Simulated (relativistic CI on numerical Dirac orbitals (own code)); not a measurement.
## Og CIX: sensitivity of the levels to the model

Base calculation: Dirac-Coulomb-Breit CI, orbitals from a KLI potential per configuration, model QED, unscaled Slater integrals.

Configuration list (outside the closed core 1s2): 2s²2p⁶, 2s²2p⁵3s, 2s²2p⁵3p, 2s²2p⁵3d, 2s2p⁶3s, 2s²2p⁵4s, 2s²2p⁴3s², 2s²2p⁵4p, 2s²2p⁵4d, 2s²2p⁵4f, 2s2p⁶3p, 2s²2p⁴3s3p, 2s2p⁶3d, 2s²2p⁴3s3d, 2s²2p⁴3p², 2s²2p⁴3p3d. Levels of other configurations are missing.

The lowest level and the first level of each name with at least 55 % of one term (blank where a level has no safe partner in the second run):

| Level | Base (eV) | Shift (eV) |
| --- | --- | --- |
| 2s²2p⁶ ¹S0 | 0.0 | 0.0 |
| 2s²2p⁵3s ³P°2 | 19678.0 | +1.1 |
| 2s²2p⁵3s ¹P°1 | 19697.3 | +1.1 |
| 2s²2p⁵3p ³D3 | 24193.2 | +1.1 |
| 2s²2p⁵3p ¹P1 | 24196.5 | +1.1 |
| 2s²2p⁵3p ³P2 | 24222.1 | +1.1 |
| 2s²2p⁵3p ¹S0 | 24339.5 | +1.1 |
| 2s²2p⁵3d ³P°0 | 24485.9 | +1.1 |
| 2s²2p⁵3d ³P°1 | 24498.3 | +1.1 |
| 2s²2p⁵3d ³F°4 | 25212.7 | +1.1 |
| 2s²2p⁵3d ³D°3 | 25247.1 | +1.1 |
| 2s²2p⁵3d ¹P°1 | 25291.4 | +1.1 |
| 2s²2p⁵4s ³P°2 | 30977.5 | +1.5 |
| 2s²2p⁵4s ¹P°1 | 30983.7 | +1.5 |
| 2s²2p⁵4p ³D3 | 32807.2 | +1.6 |
| 2s²2p⁵4p ¹P1 | 32808.6 | +1.6 |
| 2s²2p⁵4p ³P2 | 32818.3 | +1.6 |
| 2s²2p⁵4p ¹S0 | 32854.7 | +1.6 |
| 2s²2p⁵4d ³P°0 | 32918.1 | +1.7 |
| 2s²2p⁵4d ³P°1 | 32922.4 | +1.7 |
| 2s²2p⁵4d ³F°4 | 33232.2 | +1.7 |
| 2s²2p⁵4d ³D°3 | 33245.3 | +1.7 |

At this charge energies of transitions that change n are usually good to better than 1 %, and those within a shell (Δn = 0) to a few per cent.

Question: One thing was changed in a second run, which moved the levels as shown. Which?
A. configuration mixing switched off
B. Breit term removed
C. QED terms removed
D. P86 correlation estimate

Answer: D. P86 correlation estimate. A correlation estimate moves all levels of a configuration together before mixing; mixed levels move by a weighted share.

LS names give the leading component of a level, which can be under half, so a name can repeat, a term be missing and a line seem to break the LS rules.

Run times: of two timed runs behind this, the shorter needed 1.8 s of wall time and the longer 1.9 s, on one thread (processor not recorded).
